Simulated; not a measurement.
Results of a calculation; reference values are marked as such.
Species: B. Configuration: [He] 2s2 2p1 (the NIST ground configuration).

Level of theory: Dirac Kohn-Sham, PBE, spin-unpolarised, spherical densities, point nucleus; open shells fill j = l - 1/2 first (a radial shooting solver on a logarithmic mesh with Libxc functionals).

Energy parts (Ry):
part                      energy
total                  -49.20655
kinetic                 49.04022
electron-nucleus      -113.77516
Hartree                 23.12701
exchange-correlation    -7.59863

Orbitals (lengths in bohr, moments of r in powers of bohr; r(90%) holds 90 % of the orbital's charge):
orbital  occ.  eigenvalue (Ry)  r(90%)  small-component weight
1s1/2       2        -13.27271   0.593                2.89e-04
2s1/2       2         -0.69397    3.11                2.78e-05
2p1/2       1         -0.26518    3.97                1.95e-05
2p3/2       0         -0.26494    3.98                1.95e-05

The highest occupied level is 2p1/2 at -3.608 eV. The density falls to 0.001 e/bohr^3 at r = 3.90 bohr. Summed over all electrons, <r^2> = 16.38 bohr^2, which gives a Langevin (diamagnetic) susceptibility term of -13 x 10^-6 cm^3/mol. For comparison, the ionisation energy in NIST's Atomic Spectra Database is 8.298 eV (measured). In exact Kohn-Sham theory the highest level is minus the ionisation energy, but local and semilocal functionals leave it too shallow, through self-interaction and a potential that decays too fast; potentials with the right tail come closer.

Beside tabulated values, note that spin-unpolarised runs miss the spin-polarisation part of the exchange energy of open shells.

The run behind this took 0.08 s of wall time on one thread (processor not recorded).
